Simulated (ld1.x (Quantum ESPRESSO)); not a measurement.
## How hard is this chromium (Cr) TM potential?

| Item | Value |
| --- | --- |
| Element | chromium |
| Generator | ld1.x (Quantum ESPRESSO) 7.5 |
| Type | norm-conserving Troullier–Martins (Kleinman–Bylander form) |
| Functional | LDA (PZ) |
| Relativity | scalar-relativistic |
| Frozen core | [Ne] |
| Valence charge | 14 |
| Reference configuration | 3s2 3p6 3d5 4s1 4p0 |
| Partial waves | 3s (bound): rc 0.95 bohr; 3p (bound): rc 0.95 bohr; 3d (bound): rc 1.10 bohr |
| Local potential | all-electron potential smoothed inside 0.75 bohr (lloc = -1) |
| Core correction | Bessel-smoothed model core inside 0.55 bohr |

Occupied shells without a wave of their own: 4s. They enter only through the test configuration that unscreens the potential, and ld1.x also counts them in the model core charge.

The pseudo-atom Hamiltonian at the reference potential is diagonalised in spherical Bessel functions j_l(qr) that vanish at 20 bohr, with q² up to the cutoff. All-electron valence levels (Ry): 3s -5.4065, 4s -0.3086, 3p -3.3330, 4p -0.0795, 3d -0.2301.

Question: How do the lowest levels (Ry) of each channel move with the cutoff, and are there ghosts?

Answer:

```json
{"cutoff (Ry)": "8", "s #1": "-4.8627", "s #2": "-0.2711", "p #1": "-1.4897", "p #2": "-0.0240", "d #1": "0.0515", "d #2": "0.1275", "f #1": "0.1079", "Σ f·Δε (mRy)": "13605.5"}
{"cutoff (Ry)": "21", "s #1": "-5.0477", "s #2": "-0.3055", "p #1": "-2.9562", "p #2": "-0.0661", "d #1": "0.0495", "d #2": "0.1200", "f #1": "0.1079", "Σ f·Δε (mRy)": "4391.8"}
{"cutoff (Ry)": "50", "s #1": "-5.3443", "s #2": "-0.3135", "p #1": "-3.3245", "p #2": "-0.0798", "d #1": "0.0309", "d #2": "0.0828", "f #1": "0.1079", "Σ f·Δε (mRy)": "1488.1"}
{"cutoff (Ry)": "90", "s #1": "-5.3910", "s #2": "-0.3148", "p #1": "-3.3298", "p #2": "-0.0799", "d #1": "-0.1526", "d #2": "0.0588", "f #1": "0.1079", "Σ f·Δε (mRy)": "443.9"}
{"cutoff (Ry)": "180", "s #1": "-5.4058", "s #2": "-0.3202", "p #1": "-3.3330", "p #2": "-0.0799", "d #1": "-0.2300", "d #2": "0.0575", "f #1": "0.1079", "Σ f·Δε (mRy)": "3.1"}
{"cutoff (Ry)": "350", "s #1": "-5.4066", "s #2": "-0.3203", "p #1": "-3.3331", "p #2": "-0.0800", "d #1": "-0.2301", "d #2": "0.0575", "f #1": "0.1079", "Σ f·Δε (mRy)": "0.1"}
{"cutoff (Ry)": "400", "s #1": "-5.4066", "s #2": "-0.3203", "p #1": "-3.3331", "p #2": "-0.0800", "d #1": "-0.2301", "d #2": "0.0575", "f #1": "0.1079", "Σ f·Δε (mRy)": "0.0"}
```

Result: no extra level below or beside the all-electron valence levels (s, p, d, f tested); 10 mRy is reached at 160 Ry and 1 mRy at 260 Ry.

ld1.x takes every shell without a wave as core, so the model core holds the 4s electrons as well and exchange and correlation see them twice. This cancels in the reference configuration, but the file is broken for other ones, and its errors say nothing about a proper core correction. Its largest configuration-test error is -1155 meV.

The calculation behind this took 1.8 s on one thread (processor not recorded).
